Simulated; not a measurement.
## Molecular dynamics of Sr6HC

Input file:

```yaml
crystal:
  lattice:
    - [8.598418, 0.0, 0.0]
    - [4.299209, 7.446449, 0.0]
    - [0.0, 0.0, 20.020579]
  atoms:
    - { symbol: Sr, position: [0.1666667, 0.1666667, 0.0499486] }
    - { symbol: Sr, position: [0.6666667, 0.1666667, 0.0499486] }
    - { symbol: Sr, position: [0.1666667, 0.6666667, 0.0499486] }
    - { symbol: Sr, position: [0.6666667, 0.6666667, 0.0499486] }
    - { symbol: Sr, position: [-0.1666667, 0.3333333, 0.2252827] }
    - { symbol: Sr, position: [0.3333333, 0.3333333, 0.2252827] }
    - { symbol: Sr, position: [-0.1666667, 0.8333333, 0.2252827] }
    - { symbol: Sr, position: [0.3333333, 0.8333333, 0.2252827] }
    - { symbol: Sr, position: [0.0, 0.0, 0.4006167] }
    - { symbol: Sr, position: [0.5, 0.0, 0.4006167] }
    - { symbol: Sr, position: [0.0, 0.5, 0.4006167] }
    - { symbol: Sr, position: [0.5, 0.5, 0.4006167] }
    - { symbol: C, position: [0.7552957, -0.0030524, 0.629179] }
    - { symbol: C, position: [0.6139472, -0.021114, 0.629179] }
    - { symbol: H, position: [0.8314064, 0.0066731, 0.6691379] }
    - { symbol: H, position: [0.5378365, -0.0308395, 0.6691379] }
basis:
  ecutwfc: 420.0
kpoints:
  mp_grid: { grid: [2, 2, 1] }
hamiltonian:
  xc: pbe
  dispersion: d3bj
scf:
  occupations: { method: fermi_dirac, width: 0.1 }
  lower_state_search: "off"
md:
  timestep: 0.75
  n_steps: 150
  ensemble: nve
  initial_velocities: zero
  seed: 380218
  initial_site_velocities:
    - { site: 12, velocity: [0.005889, 0.0, -0.016179] }
    - { site: 13, velocity: [0.005889, 0.0, -0.016179] }
    - { site: 14, velocity: [0.005889, 0.0, -0.016179] }
    - { site: 15, velocity: [0.005889, 0.0, -0.016179] }
  constraints: [{ sites: [0, 1, 2, 3] }]
```

Command:

```bash
$ dft run input.yaml --threads 2 --pin off --max-ram 5120MiB --backend cpu --events-out ev --progress --plain --runs-dir out
```

It starts from an unrelaxed structure (largest force component 5.18 eV/Å).

Output, in part (step lines):

```
md step     0: t =     0.00 fs  T =   257.9 K  F+E_penalty+E_count = -43060.11984179 eV  E_kin = 0.399994 eV  conserved = -43059.71984761 eV  (15 SCF iters)
md step     1: t =     0.75 fs  T =   273.3 K  F+E_penalty+E_count = -43060.14440080 eV  E_kin = 0.423968 eV  conserved = -43059.72043284 eV  (9 SCF iters)
md step     2: t =     1.50 fs  T =   309.9 K  F+E_penalty+E_count = -43060.20233326 eV  E_kin = 0.480624 eV  conserved = -43059.72170894 eV  (9 SCF iters)
md step     3: t =     2.25 fs  T =   355.4 K  F+E_penalty+E_count = -43060.27410569 eV  E_kin = 0.551283 eV  conserved = -43059.72282231 eV  (9 SCF iters)
md step     4: t =     3.00 fs  T =   399.2 K  F+E_penalty+E_count = -43060.34245327 eV  E_kin = 0.619176 eV  conserved = -43059.72327764 eV  (9 SCF iters)
md step     5: t =     3.75 fs  T =   436.7 K  F+E_penalty+E_count = -43060.40042940 eV  E_kin = 0.677321 eV  conserved = -43059.72310844 eV  (5 SCF iters)
md step     6: t =     4.50 fs  T =   469.8 K  F+E_penalty+E_count = -43060.45136957 eV  E_kin = 0.728775 eV  conserved = -43059.72259413 eV  (5 SCF iters)
md step     7: t =     5.25 fs  T =   504.4 K  F+E_penalty+E_count = -43060.50446536 eV  E_kin = 0.782435 eV  conserved = -43059.72203020 eV  (4 SCF iters)
[... lines left out ...]
```

The steps, from the saved trajectory:

```json
{"time (fs)": "0.0", "T (K)": "258", "potential energy less start (eV)": "0.000", "conserved less start (meV/atom)": "0.00"}
{"time (fs)": "3.8", "T (K)": "437", "potential energy less start (eV)": "-0.281", "conserved less start (meV/atom)": "-0.20"}
{"time (fs)": "7.5", "T (K)": "663", "potential energy less start (eV)": "-0.631", "conserved less start (meV/atom)": "-0.15"}
{"time (fs)": "11.2", "T (K)": "1026", "potential energy less start (eV)": "-1.196", "conserved less start (meV/atom)": "-0.29"}
{"time (fs)": "15.0", "T (K)": "979", "potential energy less start (eV)": "-1.122", "conserved less start (meV/atom)": "-0.23"}
{"time (fs)": "18.8", "T (K)": "794", "potential energy less start (eV)": "-0.837", "conserved less start (meV/atom)": "-0.27"}
{"time (fs)": "22.5", "T (K)": "602", "potential energy less start (eV)": "-0.538", "conserved less start (meV/atom)": "-0.25"}
{"time (fs)": "26.2", "T (K)": "302", "potential energy less start (eV)": "-0.068", "conserved less start (meV/atom)": "0.05"}
{"time (fs)": "30.0", "T (K)": "468", "potential energy less start (eV)": "-0.328", "conserved less start (meV/atom)": "-0.19"}
{"time (fs)": "33.8", "T (K)": "671", "potential energy less start (eV)": "-0.646", "conserved less start (meV/atom)": "-0.27"}
{"time (fs)": "37.5", "T (K)": "861", "potential energy less start (eV)": "-0.938", "conserved less start (meV/atom)": "-0.13"}
{"time (fs)": "41.2", "T (K)": "1150", "potential energy less start (eV)": "-1.390", "conserved less start (meV/atom)": "-0.35"}
{"time (fs)": "45.0", "T (K)": "852", "potential energy less start (eV)": "-0.923", "conserved less start (meV/atom)": "-0.11"}
{"time (fs)": "48.8", "T (K)": "701", "potential energy less start (eV)": "-0.691", "conserved less start (meV/atom)": "-0.26"}
{"time (fs)": "52.5", "T (K)": "471", "potential energy less start (eV)": "-0.331", "conserved less start (meV/atom)": "-0.07"}
{"time (fs)": "56.2", "T (K)": "416", "potential energy less start (eV)": "-0.246", "conserved less start (meV/atom)": "-0.08"}
{"time (fs)": "60.0", "T (K)": "546", "potential energy less start (eV)": "-0.451", "conserved less start (meV/atom)": "-0.21"}
{"time (fs)": "63.8", "T (K)": "614", "potential energy less start (eV)": "-0.554", "conserved less start (meV/atom)": "-0.08"}
{"time (fs)": "67.5", "T (K)": "842", "potential energy less start (eV)": "-0.909", "conserved less start (meV/atom)": "-0.20"}
{"time (fs)": "71.2", "T (K)": "945", "potential energy less start (eV)": "-1.069", "conserved less start (meV/atom)": "-0.17"}
{"time (fs)": "75.0", "T (K)": "1015", "potential energy less start (eV)": "-1.177", "conserved less start (meV/atom)": "-0.15"}
{"time (fs)": "78.8", "T (K)": "1060", "potential energy less start (eV)": "-1.249", "conserved less start (meV/atom)": "-0.32"}
{"time (fs)": "82.5", "T (K)": "765", "potential energy less start (eV)": "-0.788", "conserved less start (meV/atom)": "-0.10"}
{"time (fs)": "86.2", "T (K)": "651", "potential energy less start (eV)": "-0.614", "conserved less start (meV/atom)": "-0.25"}
{"time (fs)": "90.0", "T (K)": "492", "potential energy less start (eV)": "-0.365", "conserved less start (meV/atom)": "-0.07"}
{"time (fs)": "93.8", "T (K)": "565", "potential energy less start (eV)": "-0.477", "conserved less start (meV/atom)": "-0.06"}
{"time (fs)": "97.5", "T (K)": "878", "potential energy less start (eV)": "-0.968", "conserved less start (meV/atom)": "-0.38"}
{"time (fs)": "101.2", "T (K)": "925", "potential energy less start (eV)": "-1.036", "conserved less start (meV/atom)": "-0.13"}
{"time (fs)": "105.0", "T (K)": "1126", "potential energy less start (eV)": "-1.348", "conserved less start (meV/atom)": "-0.09"}
{"time (fs)": "108.8", "T (K)": "1208", "potential energy less start (eV)": "-1.478", "conserved less start (meV/atom)": "-0.25"}
{"time (fs)": "112.5", "T (K)": "1163", "potential energy less start (eV)": "-1.408", "conserved less start (meV/atom)": "-0.21"}
```

The run went to its last step. The conserved energy stayed within 0.49 meV per atom of its start (net change -0.21 meV per atom), so the integration is sound. A run of 0.11 ps of so small a system gives no equilibrium averages. Limits of this set-up: coarse k mesh, slab without dipole correction.

Mean squared displacements from the first frame to the last: Sr 0.00 Å², C 5.32 Å², H 4.23 Å².

Last frame:

```xyz
16
Lattice="8.5984 0.0000 0.0000 4.2992 7.4464 0.0000 0.0000 0.0000 20.0206" Properties=species:S:1:pos:R:3
Sr 2.150 1.241 1.000
Sr 6.449 1.241 1.000
Sr 4.299 4.964 1.000
Sr 8.598 4.964 1.000
Sr -0.001 2.482 4.510
Sr 4.298 2.482 4.515
Sr 2.150 6.204 4.513
Sr 6.450 6.205 4.508
Sr 0.004 -0.004 7.974
Sr 4.327 0.004 8.021
Sr 2.145 3.720 7.974
Sr 6.453 3.731 7.976
C 7.090 0.059 10.291
C 5.698 -0.256 10.436
H 7.617 0.340 11.377
H 5.208 -0.501 11.519
```

Time of the run: 26 min on 2 threads of Arm Neoverse V1 (shared host), peak memory 1.9 GiB.
